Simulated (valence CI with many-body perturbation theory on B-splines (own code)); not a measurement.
## Lv109+: fill in the table

Computed by valence CI with perturbative core correlation (CI+MBPT): five valence electrons over a frozen Dirac-Fock core [He], radial functions for each j: 11 s, 11 p, 10 d, 8 f, 5 g, 2 h, with the one-electron correlation potential Σ1 (screened to all orders), the two-electron term Σ2, the three-electron term Σ3, Breit, model QED; selected single and double excitations, second order for the rest, scaled by the run's own slope (own B-spline code, finite nucleus).

No measured spectrum was set against this ion. As an estimate, large intervals hold to a few tenths of a per cent, small ones and those within an open d or f shell to about a per cent. Among the levels kept, up to 5200 cm⁻¹ of a level comes from second order outside the variational space, and about a tenth of that is noise between levels of different J, which matters for small intervals. The start configuration was taken from a lighter ion of the sequence.

| Level | E (× 10³ cm⁻¹) |
| --- | --- |
| (2s^2 2p1/2^2 2p3/2) J=3/2 | 0.00 |
| (2s^2 2p1/2 2p3/2^2) J=3/2 | ? |
| (2s^2 2p1/2 2p3/2^2) J=5/2 | 110250 |
| (2s^2 2p1/2 2p3/2^2) J=1/2 | 111250 |
| (2s 2p1/2^2 2p3/2^2) J=5/2 | 114750 |
| (2s 2p1/2^2 2p3/2^2) J=1/2 | ? |
| (2s 2p1/2^2 2p3/2^2) J=3/2 | 116540 |
| (2s^2 2p1/2^2 3s) J=1/2 | ? |
| (2s^2 2p1/2^2 3p1/2) J=1/2 | 162780 |
| (2s^2 2p1/2^2 3p3/2) J=3/2 | 195290 |
| (2s^2 2p1/2^2 3d3/2) J=3/2 | 196500 |
| (2s^2 2p1/2^2 3d5/2) J=5/2 | 202670 |
| (2s^2 2p3/2^3) J=3/2 | ? |
| (2s 2p1/2 2p3/2^3) J=3/2 [a] | 225800 |
| (2s 2p1/2 2p3/2^3) J=5/2 | ? |
| (2s 2p1/2 2p3/2^3) J=3/2 [b] | 227370 |
| (2s 2p1/2 2p3/2^3) J=1/2 | ? |
| (2p1/2^2 2p3/2^3) J=3/2 | 232570 |
| (2s^2 2p1/2^2 4s) J=1/2 | 251140 |
| (2s^2 2p1/2^2 4p1/2) J=1/2 | 251660 |

Levels are named by their leading jj configuration (3d3/2^4 stands for four electrons in 3d with j = 3/2), which in mixed levels can hold well under half, so a name can repeat and another be missing. Letters in brackets count levels of one name in rising energy.

The levels stand in rising order. What does the calculation give for the missing energies?

(2s^2 2p1/2 2p3/2^2) J=3/2 110180; (2s 2p1/2^2 2p3/2^2) J=1/2 116500; (2s^2 2p1/2^2 3s) J=1/2 161370; (2s^2 2p3/2^3) J=3/2 222300; (2s 2p1/2 2p3/2^3) J=5/2 226040; (2s 2p1/2 2p3/2^3) J=1/2 227410.

The run behind this took 72 s on one thread of Arm Neoverse V1. The host was shared, so the time is rough.
